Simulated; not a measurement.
Results of a calculation; reference values are marked as such.
Charge is removed step by step from the 7s1/2 level of neutral darmstadtium, starting from [Rn] 5f14 6d9 7s1. Level of theory: Dirac Kohn-Sham, LDA (Slater exchange, Perdew-Wang correlation), spin-unpolarised, spherical densities, point nucleus; open shells fill j = l - 1/2 first (a radial shooting solver on a logarithmic mesh with Libxc functionals).

| removed (e) | E - E(0) (eV) | eigenvalue (eV) | E minus straight line (eV) |
|---|---|---|---|
| 0 | 0.000 | -8.380 | 0.000 |
| 0.1 | 0.875 | -9.119 | -0.345 |
| 0.2 | 1.824 | -9.868 | -0.615 |
| 0.3 | 2.849 | -10.625 | -0.810 |
| 0.4 | 3.949 | -11.390 | -0.929 |
| 0.5 | 5.127 | -12.164 | -0.971 |
| 0.6 | 6.382 | -12.946 | -0.936 |
| 0.7 | 7.716 | -13.735 | -0.821 |
| 0.8 | 9.130 | -14.531 | -0.628 |
| 0.9 | 10.623 | -15.334 | -0.354 |
| 1 | 12.197 | -16.144 | 0.000 |

Removing the whole electron costs 12.197 eV by Delta-SCF, against 8.380 eV from minus the eigenvalue at the starting occupation. Slater's transition state (half an electron removed) gives 12.164 eV. Integrating minus the eigenvalue over the occupation (Janak's theorem) gives 12.197 eV. The mean slope of the eigenvalue, de/dn, is 7.76 eV per electron.

Cost: 11 timed runs behind this took 0.3 to 0.31 s of wall time each (median 0.31 s), on one thread (processor not recorded).
